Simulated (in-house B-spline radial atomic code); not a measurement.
Atomic self-consistent-field run: Bh V (Bh4+) (an excited or competing configuration). Method: Dirac-Hartree-Fock, average of configuration, Fermi nucleus of rms radius 5.97332 fm. Calculated with an all-electron radial atomic-structure program (B-spline basis).

Command:
```bash
python run_scf.py task.json out
```
Settings (nuclear radius in fm, mass in u):
```
Z                107
configuration    [Rn] 5f14 6d2 8g1
hamiltonian      dirac
method           hf
spin_polarised   False
nucleus          fermi
rms_radius       5.97332
atomic_mass      270.13337
speed_of_light   137.035999084
```

Output (hartree, bohr):
```
 radial grid: 80 intervals, B-splines of order 8, outer radius 60 bohr

 iter        energy (Eh)    residual
    1      -41757.281589    3.36e+00
    2      -41764.793428    2.57e-01
    3      -41765.252026    1.08e-01
    4      -41765.303603    4.36e-02
    5      -41765.311081    9.88e-03
    6      -41765.311679    6.89e-04
    7      -41765.311683    2.21e-04
    8      -41765.311684    5.95e-05
    9      -41765.311685    1.47e-06
   10      -41765.311685    1.42e-07

 total energy                    -41765.31168
 kinetic                           56770.2909
 electron-nucleus                -112855.7562
 electron-electron                 14320.1536

 first-order corrections (not in the total)
   Gaunt                            74.0776
   retardation                      -7.6042
   frequency dependence             -2.0738
   self-energy                      68.2366
   Uehling                         -22.2069
   Wichmann-Kroll                    1.3634
   recoil                            0.0433

 orbital      occ     eigenvalue          <r>       <r^2>       <1/r>     <1/r^2>       <r^4>       r_max    small
 1s1/2      2.000     -6258.2272     0.010697 0.000165154     166.112       86969 8.33333e-08    0.005948  1.83e-01
 2s1/2      2.000     -1253.4677    0.0439297  0.00236522     43.7496       16219 1.03295e-05     0.03778  4.47e-02
 2p1/2      2.000     -1215.5810     0.034603  0.00155936     43.9812        5659 5.56493e-06     0.02544  4.51e-02
 2p3/2      4.000      -907.0024    0.0470746   0.0027074     27.2043     1023.79 1.45085e-05     0.03653  3.52e-02
 3s1/2      2.000      -336.4819     0.115651   0.0154945      15.517     3937.22 0.000368843       0.108  1.56e-02
 3p1/2      2.000      -318.8069     0.107524   0.0136628     15.4779     1451.23 0.000302778     0.09884  1.57e-02
 3p3/2      4.000      -244.4170     0.129685   0.0196156     11.0291     268.251 0.000604899      0.1204  1.28e-02
 3d3/2      4.000      -217.3753     0.110979   0.0144735     10.9088     151.341 0.000369913     0.09149  1.26e-02
 3d5/2      6.000      -204.0280     0.117167   0.0160051     10.1796     127.528 0.000443296     0.09691  1.20e-02
 4s1/2      2.000       -96.7645     0.248645   0.0699942     6.61456     1124.75  0.00700204      0.2393  5.97e-03
 4p1/2      2.000       -88.3194     0.244828   0.0684479     6.51845     413.323  0.00685102      0.2341  5.89e-03
 4p3/2      4.000       -67.3156     0.285014   0.0923846     5.03702     79.1929    0.012367      0.2734  4.83e-03
 4d3/2      4.000       -54.1987     0.277373   0.0886535     4.85933     43.4627   0.0119776      0.2598  4.59e-03
 4d5/2      6.000       -50.6289     0.288565   0.0957206     4.60026     36.7792   0.0138987      0.2704  4.35e-03
 5s1/2      2.000       -25.9685     0.500735     0.28048     3.00088     317.503     0.10955       0.482  2.13e-03
 5p1/2      2.000       -22.2585     0.512305    0.294947     2.89125     112.759    0.123194      0.4889  2.02e-03
 5p3/2      4.000       -16.5471     0.593013     0.39475     2.33224     21.8889    0.220885      0.5637  1.61e-03
 4f5/2      6.000       -33.3932     0.268909   0.0835802     4.36827     22.8907   0.0118646       0.223  3.98e-03
 4f7/2      8.000       -32.3765     0.274155   0.0867175     4.27176     21.7703   0.0127118      0.2275  3.88e-03
 5d3/2      4.000       -11.0757     0.637352    0.460853      2.1164     10.9847    0.315697      0.5887  1.37e-03
 5d5/2      6.000       -10.2257     0.663584    0.499268     2.01121     9.25932    0.370727      0.6116  1.28e-03
 6s1/2      2.000        -6.1097      1.06016     1.25398     1.29965     72.1963     2.22636      0.9848  5.82e-04
 6p1/2      2.000        -4.7727      1.13696     1.44715     1.19984     23.6182     3.01411       1.042  5.10e-04
 6p3/2      4.000        -3.6181      1.35403     2.04745    0.960692     4.26241     6.01702       1.233  3.57e-04
 5f5/2      6.000        -3.8294     0.810071    0.767946      1.6038     4.31975     1.02135      0.6794  8.58e-04
 5f7/2      8.000        -3.6713     0.830425    0.807663     1.56102      4.0542     1.13581      0.6934  8.21e-04
 6d3/2      0.800        -2.1633      1.71234     3.30254    0.744929     1.59771     16.3496       1.501  2.20e-04
 6d5/2      1.200        -2.0847      1.78832     3.59354    0.707213     1.33165     19.1977       1.574  1.99e-04
 8g7/2      0.444        -0.1974      16.9307     324.873   0.0811891   0.0125938      140254       19.29  5.67e-06
 8g9/2      0.556        -0.1975       16.917     324.397   0.0813301   0.0126696      139871       19.28  5.69e-06
```

Time taken, with all properties: 2.1 s on 1 thread of Arm Neoverse V2, on a shared host.

For the Dirac Hamiltonian the kinetic term is c α·p + (β - 1)c².
